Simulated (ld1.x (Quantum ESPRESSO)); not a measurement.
## PBE RRKJ dataset for vanadium, scalar-relativistic all-electron reference.

The input file (ld1.x (Quantum ESPRESSO) 7.5):

```
&input
   title='V', zed=23., rel=1, dft='PBE', iswitch=3,
   config='[Ar] 3d3 4s2 4p0',
   nld=3, rlderiv=4.25, eminld=-2.0, emaxld=5.0, deld=0.02
 /
 &inputp
   pseudotype=2, tm=.false., lloc=0,
   nlcc=.true.,
   file_pseudopw='V.UPF', file_wfcaegen='ae.wfc', file_wfcncgen='nc.wfc', file_beta='beta', file_chi='chi'
 /
3
4P  2  1   0.00   0.00  3.90  3.90  0.0
3D  3  2   3.00   0.00  2.15  2.15  0.0
4S  1  0   2.00   0.00  2.70  2.70  0.0
 &test
   configts(1)='3d3 4s2 4p0'
 /
```

Command:

```bash
ld1.x < V.in > V.out
```

Resulting log (shortened: banner, matrices, multipoles, cross overlaps and the repeated all-electron block are left out):

```
[... start of the log left out ...]
     Exc  =     -90.224385 Ry,     -45.112193 Ha,   -1227.565299 eV

     normalization and overlap integrals

     s(1S/1S) =  1.000000  <r> =   0.0664  <r2> =    0.0059  r(max) =   0.0435
     s(2S/2S) =  1.000000  <r> =   0.3082  <r2> =    0.1123  r(max) =   0.2565
     s(2P/2P) =  1.000000  <r> =   0.2741  <r2> =    0.0926  r(max) =   0.2074
     s(3S/3S) =  1.000000  <r> =   0.9484  <r2> =    1.0380  r(max) =   0.8204
     s(3P/3P) =  1.000000  <r> =   1.0166  <r2> =    1.2187  r(max) =   0.8411
     s(3D/3D) =  1.000000  <r> =   1.4490  <r2> =    2.8547  r(max) =   0.8954
     s(4S/4S) =  1.000000  <r> =   3.3503  <r2> =   12.9900  r(max) =   2.7580
     s(4P/4P) =  1.000000  <r> =   4.7239  <r2> =   26.4989  r(max) =   3.6310

     ------------------------ End of All-electron run ------------------------

     --------------------- Generating NC pseudopotential ---------------------

      Generating local pot.: lloc=0, matching radius rcloc =   2.7000

      Computing core charge for nlcc:

       r > 1.49 : true rho core
       r < 1.49 : rho core = a sin(br)/r    a=   3.96  b=   1.78

      Integrated core pseudo-charge :   4.42

      Wfc   4P  rcut= 3.914  Estimated cut-off energy=       11.39 Ry
      This function has    0 nodes for 0 < r <    3.914
           1        1182        1181   100.93793107004603

 %%%%%%%%%%%%%%%%%%%%%%%%%%%%%%%%%%%%%%%%%%%%%%%%%%%%%%%%%%%%%%%%%%%%%%%%%%%%%%
     Error in routine compute_chi (1):
     n is too large
 %%%%%%%%%%%%%%%%%%%%%%%%%%%%%%%%%%%%%%%%%%%%%%%%%%%%%%%%%%%%%%%%%%%%%%%%%%%%%%

     stopping ...
```

The run stopped because near the origin the numerical χ = (ε − T − V_loc)φ did not join its small-r series within 0.05 bohr.

The run took about 0.08 s on one core of a shared server CPU.
